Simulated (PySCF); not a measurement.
## Spin-rotation constants: `CO[C@@H]1C[C@@H](C)[C@H]1C`, C7H14O

Geometry (Å), atoms numbered from 1 in this order:
```xyz
22

C    -3.0566    0.0966   -0.5427
O    -2.0427    0.3152    0.4040
C    -0.7499    0.1761   -0.1240
C    -0.2292   -1.2565   -0.3689
C     1.0583   -0.9004    0.3988
C     2.2630   -0.6975   -0.5044
C     0.3660    0.3877    0.9128
C     1.1093    1.7093    0.8859
H    -4.0034    0.2404   -0.0260
H    -3.0146   -0.9204   -0.9505
H    -2.9817    0.8101   -1.3739
H    -0.6339    0.8182   -1.0095
H    -0.8401   -1.9948    0.1464
H    -0.0965   -1.5518   -1.4078
H     1.3226   -1.6032    1.1915
H     3.0920   -0.2634    0.0493
H     2.0201   -0.0434   -1.3379
H     2.5857   -1.6559   -0.9068
H    -0.0494    0.2245    1.9088
H     1.9395    1.6917    1.5886
H     1.4986    1.9250   -0.1053
H     0.4325    2.5117    1.1709
```

Level of theory: GIAO HF/pcSseg-1 magnetisability, rotational g tensor and spin-rotation constants, non-relativistic, gas phase (PySCF 2.14.0). Geometry: GFN2-xTB.

Give the nuclear spin-rotation constants along the inertial axes (H = +C I·J) beside the isotropic shieldings.

Rotational constants 3.4692, 1.3752, 1.1017 GHz. A star marks the isotopologue with that one atom substituted, in its own axes.
```csv
atom,isotope,Caa (kHz),Cbb (kHz),Ccc (kHz),mean (kHz),σ (ppm)
H9,1H,-0.003,-0.119,-0.080,-0.068,28.6
H10,1H,-0.351,0.060,-0.122,-0.138,29.1
H11,1H,-0.350,-0.145,0.036,-0.153,29.4
H12,1H,-0.380,-0.156,0.059,-0.159,29.2
H13,1H,-0.280,-0.113,-0.027,-0.140,30.2
H14,1H,-0.394,-0.062,-0.041,-0.166,30.7
H15,1H,-0.324,-0.136,0.008,-0.150,30.3
H16,1H,-0.100,-0.089,-0.120,-0.103,31.1
H17,1H,-0.333,-0.160,0.004,-0.163,31.4
H18,1H,-0.333,0.013,-0.128,-0.149,31.0
H19,1H,-0.356,-0.136,0.024,-0.156,29.9
H20,1H,-0.083,-0.135,-0.092,-0.103,31.2
H21,1H,-0.358,-0.145,0.004,-0.166,31.2
H22,1H,-0.203,-0.035,-0.126,-0.121,30.9
C1,13C*,0.547,0.276,0.202,0.342,140.9
O2,17O*,-0.281,-0.085,-0.060,-0.142,316.6
C3,13C*,0.673,0.321,0.238,0.411,120.4
C4,13C*,0.457,0.239,0.168,0.288,161.5
C5,13C*,0.561,0.167,0.138,0.288,172.3
C6,13C*,0.440,0.188,0.145,0.258,174.6
C7,13C*,0.455,0.250,0.182,0.296,157.2
C8,13C*,0.437,0.175,0.139,0.251,178.0
```
For the geometry as given, no vibrational averaging.

How do the rotational constants and the g tensor change when H9, H10, H11, H12, H13, H14, H15, H16, H17, H18, H19, H20, H21, H22 are replaced by deuterium?

Constants 2.6598, 1.1310, 0.9115 GHz; g -0.0018, -0.0012, -0.0043, against -0.0022, -0.0015, -0.0051 before.

Timing: the PySCF run behind this (22 atoms in its input) took 18 s on one thread of Arm Neoverse V2, with a peak memory of 1 GiB. The host was shared, so the time is rough.
